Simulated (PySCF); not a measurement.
Several orderings of computed values.

Each SMILES stands for a single optimised conformer of the isolated species, non-relativistic unless stated; the electronic structure was computed with PySCF and density fitting.

Dipoles, sizes and rotational constants follow the conformer. The torsions of the flexible species, by atom-mapped SMILES:
- `[CH3:1][O:2][c:3]1[cH:4][cH:5][c:6]([C:7](=[O:8])[F:9])[cH:10][cH:11]1`: C1–O2–C3–C4 180°, C5–C6–C7–O8 180°
- `[F:1][C:2]([F:3])([F:4])[C@:5]12[C@@H:6]3[CH2:7][C@@:8]1([F:9])[CH2:10][C@H:11]23`: F1–C2–C5–C6 -163°
- `[CH3:1][C:2]#[C:3]/[CH:4]=[CH:5]/[C:6]([C:7]#[N:8])=[CH:9]\[SiH3:10]`: C4–C5–C6–C7 1°
- `[CH3:1][O:2][c:3]1[cH:4][cH:5][cH:6][c:7]([C:8](=[O:9])[F:10])[cH:11]1`: C1–O2–C3–C4 180°, C6–C7–C8–O9 180°
- `[CH2:1]=[C:2][Si@@H:3]([OH:4])[O:5][CH3:6]`: C1–C2–Si3–O4 126°, C2–Si3–O5–C6 58°, H–O4–Si3–C2 84°
- `[CH:1]#[C:2][P@@:3](=[O:4])([O-:5])[C:6]([CH3:7])([CH3:8])[CH3:9]`: C2–P3–C6–C7 180°
- `[CH2:1]=[N:2][CH2:3][C:4]([CH3:5])=[C:6]([CH3:7])[CH3:8]`: C1–N2–C3–C4 113°, N2–C3–C4–C5 -102°

The conformers of `C1CC2CCCN2C1`, `CCC[PH2+]CCCO`, `CO[Si]1(CCl)OCCO1`, `CC#C[Si@H]1CC=C(C#N)C1` and `O=C1CC(=S)C[C@H]1C(F)F` aren't listed.

(1) Rank by HOMO energy, highest first (PBE0/pcSseg-1 at GFN2-xTB geometries).
A. `CCC[PH2+]CCCO`
B. `Cc1c([SiH3])ccc2cnnn12`
C. `CO[Si]1(CCl)OCCO1`
D. `C1CC2CCCN2C1`
E. `CC#C[Si@H]1CC=C(C#N)C1`
F. `COc1ccc(C(=O)F)cc1`

(2) Rank by smallest rotational constant, lowest first (GFN2-xTB).
A. `[Si@H](OC)([C]=C)O` [radical]
B. `C(F)(F)([C@]12[C@H]3[C@@H]2C[C@]1(F)C3)F`
C. `O=[P@](C#C)([O-])C(C)(C)C`
D. `COC1=CC(C(=O)F)=CC=C1`
E. `CC#C/C=C/C(C#N)=C\[SiH3]`
F. `O(C)c1ccc(C(F)=O)cc1`

(3) By how much do the two ends of that ranking differ?

(4) Rank by HOMO–LUMO gap, lowest first (PBE0/pcSseg-1 at GFN2-xTB geometries).
A. `Cc1nnc([SiH3])c(C)c1C#N`
B. `CC#C/C=C/C(C#N)=C\[SiH3]`
C. `c1(n2c(ccc1[SiH3])cnn2)C`
D. `O=C1CC(=S)C[C@H]1C(F)F`
E. `C1CC2CCCN2C1`
F. `COC1=CC=C(C(=O)F)C=C1`
G. `C1C[Si@@H](CC=1C#N)C#CC`
H. `C=NCC(C)=C(C)C`

(5) Rank by dipole moment, lowest first (PBE0/pcSseg-1 at GFN2-xTB geometries).
A. `C=NCC(C)=C(C)C`
B. `c1(C)c(ccc2n1nnc2)[SiH3]`
C. `COC1=CC=C(C(=O)F)C=C1`
D. `c1(C)c(nnc(C)c1C#N)[SiH3]`

(6) By how much do the two ends of that ranking differ?

Results:

(1) D (-5.81 eV), B (-6.46 eV), F (-7.19 eV), E (-7.55 eV), C (-7.87 eV), A (-12.67 eV).

(2) E (0.382 GHz), F (0.487 GHz), D (0.548 GHz), B (0.866 GHz), C (1.116 GHz), A (1.489 GHz).

(3) By 1.107 GHz, between `C=[C][Si@@H](O)OC` [doublet state] and `CC#C/C=C/C(C#N)=C\[SiH3]`.

(4) D (4.20 eV), B (4.41 eV), A (4.62 eV), C (5.03 eV), F (5.53 eV), H (6.27 eV), G (6.53 eV), E (7.22 eV).

(5) A (1.17 D), D (2.18 D), B (4.14 D), C (5.44 D).

(6) By 4.27 D, between `COc1ccc(C(=O)F)cc1` and `C=NCC(C)=C(C)C`.

Timing: 14 timed runs behind this (inputs of 13 to 24 atoms) took 32 s to 3.1 min of wall time each (median 52 s), on one thread of various AMD EPYC, Arm Neoverse and Intel Xeon processors (where recorded). Some hosts were shared, so the times are rough.
